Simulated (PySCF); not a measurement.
CH3BrOZn (SMILES C[O][Zn][Br]), singlet, geometry from GFN2-xTB (such geometries of metal compounds can be far from the true shape).

PySCF was given this input:
```python
from pyscf import gto, scf, dft, solvent

mol = gto.Mole()
mol.atom = '''
    Zn   -0.19957221    0.03805809   -0.64998505
    Br   -0.50967234    0.56280862    1.49439479
    O     1.10769182   -0.92706294   -1.24179631
    C     1.61039854   -1.44123338   -2.43837332
    H     1.88927849   -0.64981748   -3.14088319
    H     2.51023111   -2.00653113   -2.17487335
    H     0.90226299   -2.11979218   -2.92389907
'''
mol.basis = '6-31g'
mol.verbose = 4
mol.build()

mf = dft.RKS(mol)
mf.xc = 'b3lyp'
mf = mf.PCM()
mf.with_solvent.method = 'IEF-PCM'
mf.with_solvent.eps = 19.264
mf.with_solvent.lebedev_order = 11
mf.kernel()
```

Task: What does this run give for the HOMO-LUMO gap, Mulliken (on the basis functions themselves) charges in atom order, HOMO energy, total energy, nuclear repulsion energy?

Result: 
The HOMO-LUMO gap comes out as 5.20 eV and the Mulliken (on the basis functions themselves) charges in atom order is Zn1 0.87, Br2 -0.41, O3 -0.73, C4 -0.12, H5 0.13, H6 0.13, H7 0.13. The HOMO energy is -6.58 eV and the total energy comes out as -8936.179754 Ry. The nuclear repulsion energy is 478.1004 Eh.

Task: Roughly what does it cost on one core?

Result: around 13 core-seconds (rough).
